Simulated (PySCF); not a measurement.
C5H6N2.
Z-matrix (Å and degrees, PBE0-D3(BJ)/def2-SVP geometry), rows numbered from 1:
```
N 
C   1  1.3763
C   2  1.4026  1  122.18
C   3  1.3895  2  119.18  1   177.65
C   4  1.3943  3  119.18  2    -0.00
N   5  1.3309  4  122.21  3     0.09
C   6  1.3232  5  118.81  4    -0.07
H   1  1.0114  2  116.93  3   162.07
H   1  1.0111  2  116.94  3    22.56
H   3  1.0938  2  120.08  1    -2.10
H   4  1.0925  3  120.42  2   179.91
H   5  1.0953  4  120.81  3   179.92
H   7  1.0986  2  119.10  1     2.29
```

Level of theory: PBE0-D3(BJ)/def2-SVP geometry optimisation, gas phase in PySCF.

Masses are those of the commonest isotopes; rigid-rotor values at the optimised geometry. 

Problem. What are A, B and C (GHz)?

Solution. Ia = 86.93, Ib = 189.08, Ic = 275.69 u·Å²; 505379 MHz·u·Å²/I gives 5814, 2673 and 1833 MHz, that is A = 5.8136, B = 2.6729, C = 1.8331 GHz.

Problem. Classify the top.

Solution. An asymmetric top: κ = (2 × 2673 − 5814 − 1833)/(5814 − 1833) = -0.58.

Problem. What does the inertial defect say?

Solution. Not planar: Δ = Ic − Ia − Ib = -0.31 u·Å². For a rigid frame Δ = −2 Σ m c², so Σ m c² = 0.16 u·Å² lies off the ab plane: 0.13 from hydrogen and 0.03 from heavier atoms. The atom farthest from that plane is 0.27 Å away.

Problem. List the rotational levels J(Ka,Kc) to J = 2 (MHz).

Solution. Above 0(0,0):
J = 1: 1(0,1) 4506, 1(1,1) 7647, 1(1,0) 8486
J = 2: 2(0,2) 13371, 2(1,2) 15819, 2(1,1) 18338, 2(2,1) 27760, 2(2,0) 27907
Those of J = 1 are B + C, A + C and A + B.

Problem. Predict some low-J microwave lines.

Solution. The dipole components are |μa| = 2.83 D, |μb| = 1.79 D, |μc| = 0.86 D. The squared components, which scale the intensities, stand as 1.00 : 0.40 : 0.09 (a : b : c). Some lines, for components of 0.1 D or more:

```
type  branch         J(Ka,Kc)    MHz  lower level (cm⁻¹)
   a       Q  1(1,0) ← 1(1,1)    840               0.255
   c       Q  2(1,2) ← 2(0,2)   2448               0.446
   a       Q  2(1,1) ← 2(1,2)   2519               0.528
   c       Q  1(1,1) ← 1(0,1)   3141               0.150
   b       Q  1(1,0) ← 1(0,1)   3980               0.150
   a       R  1(0,1) ← 0(0,0)   4506               0.000
   b       Q  2(1,1) ← 2(0,2)   4967               0.446
   b       R  2(0,2) ← 1(1,1)   5724               0.255
   b       R  1(1,1) ← 0(0,0)   7647               0.000
   a       R  2(1,2) ← 1(1,1)   8172               0.255
   c       R  1(1,0) ← 0(0,0)   8486               0.000
   a       R  2(0,2) ← 1(0,1)   8865               0.150
   c       Q  2(2,1) ← 2(1,1)   9422               0.612
   b       Q  2(2,0) ← 2(1,1)   9569               0.612
   a       R  2(1,1) ← 1(1,0)   9852               0.283
   b       R  2(1,2) ← 1(0,1)  11313               0.150
   b       Q  2(2,1) ← 2(1,2)  11941               0.528
   c       R  2(1,1) ← 1(0,1)  13832               0.150
   b       R  2(2,1) ← 1(1,0)  19274               0.283
   c       R  2(2,0) ← 1(1,0)  19421               0.283
   c       R  2(2,1) ← 1(1,1)  20114               0.255
   b       R  2(2,0) ← 1(1,1)  20261               0.255
```

Whether it is a minimum is left open (no frequencies). Constants of a rigid frame at the computed geometry: no zero-point averaging, no centrifugal distortion. A rigid rotor knows nothing of inversion at nitrogen, which can split or shift real lines. Quadrupole hyperfine structure (14N) is left out.

Rough CPU time on one thread of a shared machine: about 60 s. That covers the optimisation of the geometry.

The PBE0-D3(BJ)/def2-SVP geometry optimisation behind this (13 atoms in its input) took 63 s (wall time) on one thread (processor not recorded).
